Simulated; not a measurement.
Reactions of `B[SiH](F)F`.

Isolated molecules relaxed with PBE0-D4/def2-TZVP; ΔE leaves out vibrations. CBS: MP2 limit from def2 TZ/QZ plus the TZ coupled-cluster correction, frozen cores. This one scheme is used for every species. DFT in def2-TZVPP. Open shells (•) are unrestricted, without spin–orbit coupling. def2 core potentials past Kr. For Ge, I outer-core shells are correlated without core-valence functions, which leaves a few kJ/mol of doubt a bond. Scalar relativity is left out up to krypton. Each species was taken in one conformer, which may not be the lowest. Close contacts that the SMILES don't draw, and that count in the energies: I···B 2.62 Å in `B[SiH](F)I`.

| reaction | CCSD(T)/CBS(def2) (kJ/mol) |
| --- | --- |
| `B[SiH](F)F` + H–F → `F[SiH](F)F` + BH₃ | -185 |
| `B[SiH](F)F` + `C#CCC[SiH3]` → `B[Si](F)(F)[SiH3]` + `C#CCC` | ? |
| `B[SiH](F)F` + `I[SiH]1CS1` → `B[SiH](F)I` + `F[SiH]1CS1` | 0 |
| `B[SiH](F)F` + HCl → `B[SiH](F)Cl` + H–F | 38 |
| `B[SiH](F)F` + `CCO` → `BOCC` + `F[SiH2]F` | -184 |
| `B[SiH](F)F` → `BF` + `F[SiH]` | ? |
| `B[SiH](F)F` → `[BH2]`• + `F[SiH]F`• | ? |
| `B[SiH](F)F` + `OCO` → `BOCO` + `F[SiH2]F` | -171 |
| `B[SiH](F)F` + H₂O → `O[SiH](F)F` + BH₃ | -149 |
| `B[SiH](F)F` + `O[SiH2]C#[C][GeH2][OH]` → `B[SiH2]F` + `[OH][GeH2][C]#C[SiH](O)F` | -11 |

(1) Fill in the missing values. (Best estimate.)

Largest T1 diagnostic: 0.015, for `F[SiH]`.

Answers

(1) The program gave: `B[SiH](F)F` + `C#CCC[SiH3]` → `B[Si](F)(F)[SiH3]` + `C#CCC`: -1.4 kJ/mol; `B[SiH](F)F` → `BF` + `F[SiH]`: +181.1 kJ/mol; `B[SiH](F)F` → `[BH2]`• + `F[SiH]F`•: +389.4 kJ/mol.

Wall-clock times of runs on species here (2 to 13 atoms): PBE0-D4/def2-TZVPP single point (26 runs), 0.15 to 8.5 s each on 2 to 4 threads, plus one NVIDIA H100 GPU for 2 of the runs; PBE0-D4/def2-TZVP vibrational analysis (22 runs), 0.8 s to 4.6 min each on 2 to 4 threads. They ran on various AMD EPYC, Arm Neoverse and Intel Xeon processors (where recorded). Some hosts and some GPUs were shared, and the program was a development build.
